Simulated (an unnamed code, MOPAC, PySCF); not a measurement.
adamantane-like cage (HSi)3(trifluoromethylSi)O6, neutral singlet in the gas phase. The geometry has C3v symmetry (within 0.05 Å) and had no frequency check at the DFT level, so a distortion to lower symmetry isn't ruled out.

Z-matrix (Å, degrees):
```
Si
O 1 1.6664
O 1 1.6664 2 106.63
O 1 1.6664 2 106.63 3 -113.63
Si 2 1.6821 1 116.04 3 56.81
O 5 1.6760 2 105.07 1 55.46
Si 6 1.6760 5 117.68 2 -55.83
O 7 1.6760 6 105.38 5 -54.85
O 5 1.6760 6 105.37 7 54.85
Si 9 1.6760 5 117.68 6 -54.85
H 7 1.4626 8 113.61 10 179.84
H 10 1.4626 9 113.61 5 179.84
H 5 1.4626 6 113.61 7 179.84
C 1 1.9068 2 112.18 5 180.00
F 14 1.3450 1 111.09 2 -59.41
F 14 1.3450 15 107.81 1 121.93
F 14 1.3450 15 107.81 16 116.14
```
Charge 0, spin multiplicity 1.

All levels are single points at this geometry (B3LYP-D3(BJ)/def2-SVP); Pople sets use spherical d functions. Orbital energies aren't observables, and empty levels follow the basis.

```
level                                HOMO (eV)  LUMO (eV)  gap (eV)  dipole (D)  vertical IE, Delta-SCF (eV)
-----------------------------------  ---------  ---------  --------  ----------  ---------------------------
B3LYP-D3(BJ)/def2-SVP in unnamed         -9.30       0.30      9.60        2.25                            –
CAM-B3LYP-D3(BJ)/def2-SVP in unnamed    -11.09       1.62     12.71        2.34                            –
PBE-D3(BJ)/def2-SVP in unnamed           -7.83      -0.47      7.36        1.94                            –
B3LYP/6-31G* in PySCF                    -9.19       0.27      9.45        2.00                        11.15
HF/6-31G* in PySCF                      -13.94       4.01     17.94        2.63                        12.75
AM1 in MOPAC                            -11.28      -0.55     10.73        3.56                            –
PM3 in MOPAC                             -9.18       0.27      9.44        3.55                            –
PM6 in MOPAC                            -11.66      -0.78     10.88        3.37                            –
PM7 in MOPAC                            -11.88      -1.40     10.48        2.85                            –
```

The unnamed code is a first-principles code.
